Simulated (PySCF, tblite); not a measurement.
Isomers of C7H8Cl (doublet state), one GFN2-xTB conformer each. Single-point energies are computed at B3LYP/pcH-1 (PySCF, gas phase, no added dispersion term), electronic only. GFN2-xTB treats the open shell by occupation alone, and not every SCF solution was tested for stability.

```tsv
SMILES	GFN2-xTB relative energy (kcal/mol)
CC1=CC=C[CH][C@H]1Cl	0.4
CC1=CC=CC[C]1Cl	0.0
C[C@@]12[CH]C[C@@H]1C=C2Cl	49.4
C[C]1CC=CC=C1Cl	0.8
```

Question: What does B3LYP/pcH-1 give for the same structures?

Answer: 
| SMILES | B3LYP/pcH-1 E (Eh) | B3LYP/pcH-1 (kcal/mol) | GFN2-xTB (kcal/mol) | point group |
| --- | --- | --- | --- | --- |
| CC1=CC=C[CH][C@H]1Cl | -731.74458 | 0.0 | 0.4 | C1 |
| CC1=CC=CC[C]1Cl | -731.73636 | 5.2 | 0.0 | Cs |
| C[C]1CC=CC=C1Cl | -731.73418 | 6.5 | 0.8 | Cs |
| C[C@@]12[CH]C[C@@H]1C=C2Cl | -731.63693 | 67.6 | 49.4 | C1 |

GFN2-xTB puts CC1=CC=CC[C]1Cl lowest instead; measured from each level's own lowest isomer, the values differ by up to 18.2 kcal/mol (C[C@@]12[CH]C[C@@H]1C=C2Cl: 49.4 against 67.6). As drawn, the highest has a four-membered ring and a quaternary carbon, which the lowest lacks. Neighbours under 5.0 kcal/mol apart (CC1=CC=CC[C]1Cl and C[C]1CC=CC=C1Cl) can change places with a better method, another conformer or zero-point energy.

Question: What happens when harmonic zero-point energies from GFN2-xTB frequencies are added?

Answer: 
| SMILES | ZPE (kcal/mol) | electronic (kcal/mol) | with ZPE (kcal/mol) |
| --- | --- | --- | --- |
| CC1=CC=C[CH][C@H]1Cl | 78.2 | 0.0 | 0.0 |
| CC1=CC=CC[C]1Cl | 78.1 | 5.2 | 5.1 |
| C[C]1CC=CC=C1Cl | 77.9 | 6.5 | 6.2 |
| C[C@@]12[CH]C[C@@H]1C=C2Cl | 77.5 | 67.6 | 66.9 |

The zero-point energies span 0.7 kcal/mol. The order is unchanged.

Wall-clock times with 16 atoms in the input: PySCF (4 runs), 91 s to 2.5 min each. They ran on one thread of Arm Neoverse N1 or Arm Neoverse V1. The hosts were shared, so the times are rough.
